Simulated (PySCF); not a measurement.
Match the calculated data to a structure.

All candidates are C5H13O2P.

- Rotational structure: rotational constants A, B, C: 3.002, 1.022, 0.946 GHz [PBE0-D3(BJ)/def2-SVP]
- UV, first state: lowest singlet excitation: 7.21 eV (172 nm, f = 0.006) [TDDFT CAM-B3LYP/def2-SVPD]
- Valence photoelectron: vertical ionisation energy: 9.58 eV [ΔSCF CAM-B3LYP/def2-SVPD]
- NMR, other nuclei: isotropic shieldings of nuclei other than C and H, by class: 255 (1 O), 303 (1 O), 304 (1 P) ppm [GIAO PBE0/pcSseg-1]
- Triplet: lowest triplet excitation (Tamm–Dancoff): 6.97 eV [TDA CAM-B3LYP/def2-SVPD]
- Dipole: 5.51 D [CAM-B3LYP/def2-SVPD]
- 13C NMR: chemical shifts (computed TMS as zero) by class: 59.6 (1 C), 28.8 (1 C), 26.0 (1 C), 24.8 (1 C), 5.1 (1 C) ppm [GIAO PBE0/pcSseg-1]
- Polarisability: 91.7 au [CAM-B3LYP/def2-SVPD]
- UV, strongest line: among the 10 lowest singlet transitions: S6 at 7.88 eV (157 nm, f = 0.042) [TDDFT CAM-B3LYP/def2-SVPD]
- 1H NMR: chemical shifts (computed TMS as zero) by class: 7.01 (1 H), 4.28 (1 H), 3.73 (1 H), 3.65 (1 H), 2.40 (1 H), 2.03 (1 H), 1.84 (1 H), 1.26 (3 H), 1.20 (1 H), 1.00 (1 H), 0.81 (1 H) ppm [GIAO PBE0/pcSseg-1]

Electronic properties: PySCF, gas phase, density fitting. Levels stand in brackets. One conformer (not necessarily the lowest) at the PBE0-D3(BJ)/def2-SVP geometry, without solvent, vibrations or thermal averaging. NMR values are class means; diastereotopic atoms form classes of their own.

Question: Which candidate is it?
A. `CC[P@](C)(=O)COC`
B. `CCC[P@@](C)(=O)CO`
C. `CC[P@H](=O)CCCO`

Answer: C. It is `CC[P@H](=O)CCCO`. Numbering: `[CH3:1][CH2:2][P@H:3](=[O:4])[CH2:5][CH2:6][CH2:7][OH:8]`. 5 carbons fall into 5 classes; from least to most shielded: carbinol carbon (C–OH) [C7] (59.6 ppm), chain CH2 carbon [C6] (28.8 ppm), sp3 carbon bound to phosphorus [C2] (26.0 ppm), sp3 carbon bound to phosphorus [C5] (24.8 ppm), methyl carbon [C1] (5.1 ppm). Hydrogen classes from least to most shielded: 1 H on a phosphoryl phosphorus, P3 (7.01 ppm), 1 H on an alcohol oxygen, O8 (4.28 ppm), 1 H on a carbinol carbon (C–OH), C7 (3.73 ppm), 1 H on a carbinol carbon (C–OH), C7 (3.65 ppm), 1 H on an sp3 carbon bound to phosphorus, C5 (2.40 ppm), 1 H on a chain CH2 carbon, C6 (2.03 ppm), 1 H on an sp3 carbon bound to phosphorus, C2 (1.84 ppm), 3 H on a methyl carbon, C1 (1.26 ppm, a mean of values up to 0.8 ppm apart in this geometry), 1 H on a chain CH2 carbon, C6 (1.20 ppm), 1 H on an sp3 carbon bound to phosphorus, C2 (1.00 ppm), 1 H on an sp3 carbon bound to phosphorus, C5 (0.81 ppm). The other shieldings belong to: 255 ppm, phosphoryl oxygen [O4]; 303 ppm, alcohol oxygen [O8]; 304 ppm, phosphoryl phosphorus [P3]. The first electron is taken from the HOMO, whose largest Löwdin shares are 0.54 on the alcohol oxygen, 0.11 on the carbinol carbon (C–OH), 0.10 on the chain CH2 carbon and 0.09 on the phosphoryl oxygen. The optimised geometry has point group C1 and is an asymmetric top.

The others, at the same levels:
- `CC[P@](C)(=O)COC` fails: its computed 13C shifts are 68.8 (1 C), 61.2 (1 C), 22.2 (1 C), 14.9 (1 C), 6.2 (1 C) ppm, 1H shifts are 3.35 (1 H), 3.32 (3 H), 3.01 (1 H), 1.42 (1 H), 1.14 (3 H), 1.13 (3 H), 1.04 (1 H) ppm and rotational constant A is 2.103 GHz (against 3.002 GHz).
- `CCC[P@@](C)(=O)CO` fails: its computed lowest singlet excitation is 7.05 eV (176 nm, f = 0.014) (against 7.21 eV), lowest triplet excitation (Tamm–Dancoff) is 6.76 eV (against 6.97 eV) and strongest line among the 10 lowest singlet transitions is S8 at 8.39 eV (148 nm, f = 0.068) (against S6 at 7.88 eV).

Each candidate is one conformer, not necessarily the lowest. Dipoles, sizes and rotational constants follow the conformer. The torsions of the flexible species, by atom-mapped SMILES:
- `[CH3:1][CH2:2][P@:3]([CH3:4])(=[O:5])[CH2:6][O:7][CH3:8]`: C1–C2–P3–C4 175°, C2–P3–C6–O7 -54°, P3–C6–O7–C8 -179°
- `[CH3:1][CH2:2][CH2:3][P@@:4]([CH3:5])(=[O:6])[CH2:7][OH:8]`: C1–C2–C3–P4 -173°, C2–C3–P4–C5 -80°, C3–P4–C7–O8 -83°, H–O8–C7–P4 -35°

The conformers of `CC[P@H](=O)CCCO` aren't listed.

Wall times with 21 atoms in the input: PBE0/pcSseg-1 NMR shielding (2 runs), 36 to 38 s each; PBE0-D3(BJ)/def2-SVP geometry optimisation (2 runs), 2.6 to 4.2 min each; TDDFT CAM-B3LYP/def2-SVPD (2 runs), 8.5 to 17 min each. They ran on one thread of Arm Neoverse N1 or Arm Neoverse V1. This isn't a like-for-like benchmark. The hosts were shared with other jobs.
